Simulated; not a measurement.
Reactions of CH$_{6}$AlFO$_{2}$Si (`[OH][AlH][CH2]O[SiH2]F`).

Gas-phase electronic energies from the program, PBE0-D4/def2-TZVP geometries. CCSD(T)/CBS adds triple-zeta CCSD(T) − MP2 to the extrapolated MP2 energy (def2 sets, frozen cores). This one scheme is used for every species. DFT in def2-TZVPP. B3LYP here is the variant with VWN-RPA as its local correlation; programs differ in this. def2 core potentials past Kr. For Br, I outer-core shells are correlated without core-valence functions, which leaves a few kJ/mol of doubt a bond. Scalar relativity is left out up to krypton. Each species was taken in one conformer, which may not be the lowest. Close contacts that the SMILES don't draw, and that count in the energies: Br···Al 2.72 Å in `[OH][AlH][CH2]Br`.

| reaction | B2PLYP (kJ/mol) | ωB97X-V (kJ/mol) | B3LYP-D4 (kJ/mol) | CCSD/CBS(def2) (kJ/mol) | CCSD(T)/CBS(def2) (kJ/mol) |
| --- | --- | --- | --- | --- | --- |
| `[OH][AlH][CH2]O[SiH2]F` + `BO` → `B[O][AlH][OH]` + `CO[SiH2]F` | -169 | -160 | -163 | -167 | -163 |
| `[OH][AlH][CH2]O[SiH2]F` + `OCF` → `[OH][AlH][O]CF` + `CO[SiH2]F` | -173 | -166 | -167 | -170 | -167 |
| `[OH][AlH][CH2]O[SiH2]F` + H₂O → `[OH][AlH][OH]` + `CO[SiH2]F` | -171 | -162 | -162 | -164 | -161 |
| `[OH][AlH][CH2]O[SiH2]F` + HBr → `[OH][AlH][CH2]Br` + `O[SiH2]F` | -69 | -62 | -60 | -70 | -72 |
| `[OH][AlH][CH2]O[SiH2]F` + H₂ → `[OH][AlH2]` + `CO[SiH2]F` | -47 | -43 | -39 | -46 | -40 |
| `[OH][AlH][CH2]O[SiH2]F` + `CC(C)I` → `C[CH](C)[AlH][OH]` + `F[SiH2]OCI` | 9 | 10 | 7 | 12 | 12 |

Largest T1 diagnostic: 0.014, for `BO`.

Wall-clock times of runs on species here (2 to 14 atoms): PBE0-D4/def2-TZVPP single point (16 runs), 0.05 to 3.3 s each on 2 to 4 threads, plus one NVIDIA H100 GPU for one of the runs; PBE0-D4/def2-TZVP vibrational analysis (13 runs), 0.15 s to 3.1 min each on 2 to 4 threads. They ran on various AMD EPYC, Arm Neoverse and Intel Xeon processors (where recorded). Some hosts and some GPUs were shared, so the times are rough. The program was a development build.
